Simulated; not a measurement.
## Molecular dynamics of Cl₂GaH₃

input.yaml

```yaml
crystal:
  periodic: [false, false, false]
  atoms:
    - { symbol: Ga, position_ang: [0.091102, -0.2168, -0.053494] }
    - { symbol: H, position_ang: [0.170054, 0.146574, 1.613827] }
    - { symbol: Cl, position_ang: [2.008367, 0.124208, -0.960705] }
    - { symbol: H, position_ang: [-1.280769, -0.046633, -0.74361] }
    - { symbol: Cl, position_ang: [0.158905, -2.380894, 1.194793] }
    - { symbol: H, position_ang: [0.185241, -0.938555, 1.723189] }
basis:
  gaussian: { orbitals: def2-SVP }
hamiltonian:
  xc: hf
md:
  timestep: 0.5
  n_steps: 200
  ensemble: nve
  temperature: 100.0
  initial_velocities: maxwell_boltzmann
  seed: 9004
```

Launched with:

```bash
$ dft run input.yaml --threads 1 --pin off --max-ram 2048MiB --backend cpu --events-out ev --progress --plain --runs-dir out
```

It starts at the highest image of a converged band. Of that band: Neighbouring images differ by up to 1.4 eV, so the band resolves the path poorly. A vibrational analysis at the climbing image gives one clearly imaginary mode, 1557i cm⁻¹: a first-order saddle point.

Output, in part (one step line in 3, the closing report, with atoms numbered from 0):

```
md step     0: t =     0.00 fs  T =   100.0 K  F+E_penalty+E_count = -77374.78957519 eV  E_kin = 0.051704 eV  conserved = -77374.73787119 eV  (28 SCF iters)
md step     3: t =     1.50 fs  T =    93.2 K  F+E_penalty+E_count = -77374.78605581 eV  E_kin = 0.048202 eV  conserved = -77374.73785399 eV  (26 SCF iters)
md step     6: t =     3.00 fs  T =    77.6 K  F+E_penalty+E_count = -77374.77794072 eV  E_kin = 0.040119 eV  conserved = -77374.73782153 eV  (25 SCF iters)
md step     9: t =     4.50 fs  T =    61.6 K  F+E_penalty+E_count = -77374.76964828 eV  E_kin = 0.031858 eV  conserved = -77374.73779012 eV  (25 SCF iters)
md step    12: t =     6.00 fs  T =    53.8 K  F+E_penalty+E_count = -77374.76558090 eV  E_kin = 0.027812 eV  conserved = -77374.73776874 eV  (25 SCF iters)
md step    15: t =     7.50 fs  T =    60.2 K  F+E_penalty+E_count = -77374.76888610 eV  E_kin = 0.031133 eV  conserved = -77374.73775312 eV  (24 SCF iters)
md step    18: t =     9.00 fs  T =    85.7 K  F+E_penalty+E_count = -77374.78206265 eV  E_kin = 0.044334 eV  conserved = -77374.73772833 eV  (24 SCF iters)
md step    21: t =    10.50 fs  T =   138.0 K  F+E_penalty+E_count = -77374.80906491 eV  E_kin = 0.071375 eV  conserved = -77374.73768990 eV  (23 SCF iters)
md step    24: t =    12.00 fs  T =   228.3 K  F+E_penalty+E_count = -77374.85575628 eV  E_kin = 0.118030 eV  conserved = -77374.73772603 eV  (23 SCF iters)
md step    27: t =    13.50 fs  T =   348.6 K  F+E_penalty+E_count = -77374.91834423 eV  E_kin = 0.180233 eV  conserved = -77374.73811127 eV  (22 SCF iters)
md step    30: t =    15.00 fs  T =   424.5 K  F+E_penalty+E_count = -77374.95799586 eV  E_kin = 0.219475 eV  conserved = -77374.73852064 eV  (22 SCF iters)
md step    33: t =    16.50 fs  T =   437.7 K  F+E_penalty+E_count = -77374.96368577 eV  E_kin = 0.226317 eV  conserved = -77374.73736854 eV  (23 SCF iters)
md step    36: t =    18.00 fs  T =   638.9 K  F+E_penalty+E_count = -77375.06812389 eV  E_kin = 0.330335 eV  conserved = -77374.73778902 eV  (23 SCF iters)
md step    39: t =    19.50 fs  T =   929.2 K  F+E_penalty+E_count = -77375.21966886 eV  E_kin = 0.480431 eV  conserved = -77374.73923808 eV  (23 SCF iters)
md step    42: t =    21.00 fs  T =  1005.5 K  F+E_penalty+E_count = -77375.25821555 eV  E_kin = 0.519874 eV  conserved = -77374.73834107 eV  (23 SCF iters)
md step    45: t =    22.50 fs  T =  1044.6 K  F+E_penalty+E_count = -77375.27760764 eV  E_kin = 0.540118 eV  conserved = -77374.73748940 eV  (23 SCF iters)
md step    48: t =    24.00 fs  T =  1259.8 K  F+E_penalty+E_count = -77375.38929136 eV  E_kin = 0.651379 eV  conserved = -77374.73791253 eV  (23 SCF iters)
md step    51: t =    25.50 fs  T =  1542.8 K  F+E_penalty+E_count = -77375.53684852 eV  E_kin = 0.797710 eV  conserved = -77374.73913869 eV  (23 SCF iters)
md step    54: t =    27.00 fs  T =  1617.6 K  F+E_penalty+E_count = -77375.57486112 eV  E_kin = 0.836354 eV  conserved = -77374.73850741 eV  (22 SCF iters)
md step    57: t =    28.50 fs  T =  1620.1 K  F+E_penalty+E_count = -77375.57485880 eV  E_kin = 0.837667 eV  conserved = -77374.73719200 eV  (22 SCF iters)
md step    60: t =    30.00 fs  T =  1770.1 K  F+E_penalty+E_count = -77375.65422906 eV  E_kin = 0.915192 eV  conserved = -77374.73903703 eV  (22 SCF iters)
md step    63: t =    31.50 fs  T =  1749.1 K  F+E_penalty+E_count = -77375.64314624 eV  E_kin = 0.904378 eV  conserved = -77374.73876872 eV  (25 SCF iters)
md step    66: t =    33.00 fs  T =  1598.9 K  F+E_penalty+E_count = -77375.56432850 eV  E_kin = 0.826683 eV  conserved = -77374.73764527 eV  (26 SCF iters)
md step    69: t =    34.50 fs  T =  1593.2 K  F+E_penalty+E_count = -77375.56137070 eV  E_kin = 0.823737 eV  conserved = -77374.73763359 eV  (26 SCF iters)
md step    72: t =    36.00 fs  T =  1731.4 K  F+E_penalty+E_count = -77375.63402153 eV  E_kin = 0.895224 eV  conserved = -77374.73879790 eV  (26 SCF iters)
md step    75: t =    37.50 fs  T =  1731.6 K  F+E_penalty+E_count = -77375.63435996 eV  E_kin = 0.895298 eV  conserved = -77374.73906207 eV  (25 SCF iters)
md step    78: t =    39.00 fs  T =  1568.3 K  F+E_penalty+E_count = -77375.54796411 eV  E_kin = 0.810896 eV  conserved = -77374.73706762 eV  (26 SCF iters)
md step    81: t =    40.50 fs  T =  1594.4 K  F+E_penalty+E_count = -77375.56290382 eV  E_kin = 0.824354 eV  conserved = -77374.73854984 eV  (26 SCF iters)
md step    84: t =    42.00 fs  T =  1557.6 K  F+E_penalty+E_count = -77375.54439432 eV  E_kin = 0.805353 eV  conserved = -77374.73904164 eV  (23 SCF iters)
md step    87: t =    43.50 fs  T =  1331.8 K  F+E_penalty+E_count = -77375.42624490 eV  E_kin = 0.688573 eV  conserved = -77374.73767170 eV  (23 SCF iters)
md step    90: t =    45.00 fs  T =  1221.0 K  F+E_penalty+E_count = -77375.36865356 eV  E_kin = 0.631316 eV  conserved = -77374.73733775 eV  (23 SCF iters)
md step    93: t =    46.50 fs  T =  1309.9 K  F+E_penalty+E_count = -77375.41573583 eV  E_kin = 0.677245 eV  conserved = -77374.73849073 eV  (27 SCF iters)
md step    96: t =    48.00 fs  T =  1319.5 K  F+E_penalty+E_count = -77375.42156817 eV  E_kin = 0.682214 eV  conserved = -77374.73935403 eV  (23 SCF iters)
md step    99: t =    49.50 fs  T =  1112.2 K  F+E_penalty+E_count = -77375.31229887 eV  E_kin = 0.575030 eV  conserved = -77374.73726907 eV  (23 SCF iters)
md step   102: t =    51.00 fs  T =  1092.9 K  F+E_penalty+E_count = -77375.30308549 eV  E_kin = 0.565060 eV  conserved = -77374.73802593 eV  (23 SCF iters)
md step   105: t =    52.50 fs  T =  1139.3 K  F+E_penalty+E_count = -77375.32817424 eV  E_kin = 0.589067 eV  conserved = -77374.73910729 eV  (23 SCF iters)
md step   108: t =    54.00 fs  T =  1000.8 K  F+E_penalty+E_count = -77375.25528362 eV  E_kin = 0.517455 eV  conserved = -77374.73782900 eV  (23 SCF iters)
md step   111: t =    55.50 fs  T =   931.2 K  F+E_penalty+E_count = -77375.21880327 eV  E_kin = 0.481490 eV  conserved = -77374.73731337 eV  (23 SCF iters)
md step   114: t =    57.00 fs  T =  1058.9 K  F+E_penalty+E_count = -77375.28573072 eV  E_kin = 0.547500 eV  conserved = -77374.73823117 eV  (23 SCF iters)
md step   117: t =    58.50 fs  T =  1159.4 K  F+E_penalty+E_count = -77375.33874067 eV  E_kin = 0.599451 eV  conserved = -77374.73929002 eV  (27 SCF iters)
md step   120: t =    60.00 fs  T =  1053.3 K  F+E_penalty+E_count = -77375.28204763 eV  E_kin = 0.544620 eV  conserved = -77374.73742734 eV  (23 SCF iters)
md step   123: t =    61.50 fs  T =  1131.4 K  F+E_penalty+E_count = -77375.32257987 eV  E_kin = 0.584971 eV  conserved = -77374.73760928 eV  (23 SCF iters)
md step   126: t =    63.00 fs  T =  1359.2 K  F+E_penalty+E_count = -77375.44213430 eV  E_kin = 0.702784 eV  conserved = -77374.73935022 eV  (23 SCF iters)
md step   129: t =    64.50 fs  T =  1358.5 K  F+E_penalty+E_count = -77375.44059241 eV  E_kin = 0.702385 eV  conserved = -77374.73820745 eV  (23 SCF iters)
md step   132: t =    66.00 fs  T =  1330.2 K  F+E_penalty+E_count = -77375.42517134 eV  E_kin = 0.687786 eV  conserved = -77374.73738519 eV  (23 SCF iters)
md step   135: t =    67.50 fs  T =  1473.5 K  F+E_penalty+E_count = -77375.49993615 eV  E_kin = 0.761862 eV  conserved = -77374.73807418 eV  (23 SCF iters)
md step   138: t =    69.00 fs  T =  1617.3 K  F+E_penalty+E_count = -77375.57559274 eV  E_kin = 0.836218 eV  conserved = -77374.73937522 eV  (23 SCF iters)
md step   141: t =    70.50 fs  T =  1521.9 K  F+E_penalty+E_count = -77375.52478808 eV  E_kin = 0.786885 eV  conserved = -77374.73790347 eV  (27 SCF iters)
md step   144: t =    72.00 fs  T =  1511.0 K  F+E_penalty+E_count = -77375.51879194 eV  E_kin = 0.781235 eV  conserved = -77374.73755651 eV  (23 SCF iters)
md step   147: t =    73.50 fs  T =  1642.2 K  F+E_penalty+E_count = -77375.58856982 eV  E_kin = 0.849107 eV  conserved = -77374.73946255 eV  (23 SCF iters)
md step   150: t =    75.00 fs  T =  1530.2 K  F+E_penalty+E_count = -77375.52947043 eV  E_kin = 0.791180 eV  conserved = -77374.73829007 eV  (23 SCF iters)
md step   153: t =    76.50 fs  T =  1380.1 K  F+E_penalty+E_count = -77375.45084590 eV  E_kin = 0.713587 eV  conserved = -77374.73725845 eV  (23 SCF iters)
md step   156: t =    78.00 fs  T =  1442.2 K  F+E_penalty+E_count = -77375.48355251 eV  E_kin = 0.745688 eV  conserved = -77374.73786477 eV  (23 SCF iters)
md step   159: t =    79.50 fs  T =  1565.9 K  F+E_penalty+E_count = -77375.54889556 eV  E_kin = 0.809615 eV  conserved = -77374.73928022 eV  (23 SCF iters)
md step   162: t =    81.00 fs  T =  1466.7 K  F+E_penalty+E_count = -77375.49644466 eV  E_kin = 0.758362 eV  conserved = -77374.73808259 eV  (23 SCF iters)
md step   165: t =    82.50 fs  T =  1421.2 K  F+E_penalty+E_count = -77375.47199488 eV  E_kin = 0.734806 eV  conserved = -77374.73718882 eV  (28 SCF iters)
md step   168: t =    84.00 fs  T =  1586.8 K  F+E_penalty+E_count = -77375.55967756 eV  E_kin = 0.820451 eV  conserved = -77374.73922673 eV  (23 SCF iters)
md step   171: t =    85.50 fs  T =  1570.4 K  F+E_penalty+E_count = -77375.55033895 eV  E_kin = 0.811962 eV  conserved = -77374.73837719 eV  (23 SCF iters)
md step   174: t =    87.00 fs  T =  1501.0 K  F+E_penalty+E_count = -77375.51344422 eV  E_kin = 0.776052 eV  conserved = -77374.73739261 eV  (23 SCF iters)
md step   177: t =    88.50 fs  T =  1614.9 K  F+E_penalty+E_count = -77375.57282397 eV  E_kin = 0.834956 eV  conserved = -77374.73786807 eV  (23 SCF iters)
md step   180: t =    90.00 fs  T =  1789.9 K  F+E_penalty+E_count = -77375.66467076 eV  E_kin = 0.925438 eV  conserved = -77374.73923298 eV  (23 SCF iters)
md step   183: t =    91.50 fs  T =  1740.2 K  F+E_penalty+E_count = -77375.63808775 eV  E_kin = 0.899740 eV  conserved = -77374.73834768 eV  (22 SCF iters)
md step   186: t =    93.00 fs  T =  1689.5 K  F+E_penalty+E_count = -77375.61056697 eV  E_kin = 0.873548 eV  conserved = -77374.73701850 eV  (23 SCF iters)
md step   189: t =    94.50 fs  T =  1869.4 K  F+E_penalty+E_count = -77375.70576765 eV  E_kin = 0.966544 eV  conserved = -77374.73922321 eV  (23 SCF iters)
md step   192: t =    96.00 fs  T =  1866.2 K  F+E_penalty+E_count = -77375.70356921 eV  E_kin = 0.964875 eV  conserved = -77374.73869430 eV  (23 SCF iters)
md step   195: t =    97.50 fs  T =  1736.6 K  F+E_penalty+E_count = -77375.63542613 eV  E_kin = 0.897906 eV  conserved = -77374.73751969 eV  (23 SCF iters)
md step   198: t =    99.00 fs  T =  1757.0 K  F+E_penalty+E_count = -77375.64613701 eV  E_kin = 0.908429 eV  conserved = -77374.73770759 eV  (23 SCF iters)
md step   200: t =   100.00 fs  T =  1844.4 K  F+E_penalty+E_count = -77375.69220368 eV  E_kin = 0.953644 eV  conserved = -77374.73855930 eV  (28 SCF iters)
Total energy: -77375.69220368 eV, -2843.5042413575 hartree
Atom 0 at     0.058808     0.210620    -0.267991 Å, force    -0.701855    -0.857920     0.068378 eV/Å
Atom 1 at    -0.210525     0.949541     1.050971 Å, force     0.042124     0.428211     0.290476 eV/Å
Atom 2 at     2.063731     0.130973    -1.010804 Å, force     0.445727     0.082890    -0.210262 eV/Å
Atom 3 at    -1.024066    -0.679959    -0.991234 Å, force     0.199316     0.275406    -0.115933 eV/Å
Atom 4 at     0.135754    -3.167345     1.681818 Å, force     1.384121    -0.027912     0.325083 eV/Å
Atom 5 at     1.409974    -3.252184     2.004258 Å, force    -1.369434     0.099324    -0.357742 eV/Å
Dipole moment:    -0.071007    -0.015877     0.226572 e Å
```

The run went to its last step. The conserved energy stayed within 0.27 meV per atom of its start (net change -0.11 meV per atom), so the integration is sound. The kinetic energy rose, since the run started high on the potential surface and went downhill. It ends in pieces (ClGaH2 + ClH), so much of that is their flight and rotation, not heat. A run of 0.1 ps of so small a system gives no equilibrium averages. The orbitals stay closed-shell, which can raise the energy where a bond breaks towards radicals; this wasn't checked here.

Between its relaxed ends the band would form Ga1–Cl5, H2–H6 and break Ga1–H2, Cl5–H6. These pairs go: Ga1–Cl5 2.50 → 3.90 Å, H2–H6 1.09 → 4.60 Å, Ga1–H2 1.71 → 1.54 Å, Cl5–H6 1.54 → 1.32 Å. In the last frame they stand as before the step (other bonds may differ from the relaxed reactants and products). It ends as ClGaH2 + ClH. Pairs count as bonded within 1.25 times the sum of covalent radii (0.12 Å more for H–H).

Last frame:

```xyz
6
Properties=species:S:1:pos:R:3
Ga 0.059 0.211 -0.268
H -0.210 0.950 1.051
Cl 2.064 0.131 -1.011
H -1.024 -0.680 -0.991
Cl 0.136 -3.167 1.682
H 1.410 -3.252 2.004
```

Run time: 4.6 min on 1 thread of Arm Neoverse V1, on a shared host, peak memory 0.16 GiB.
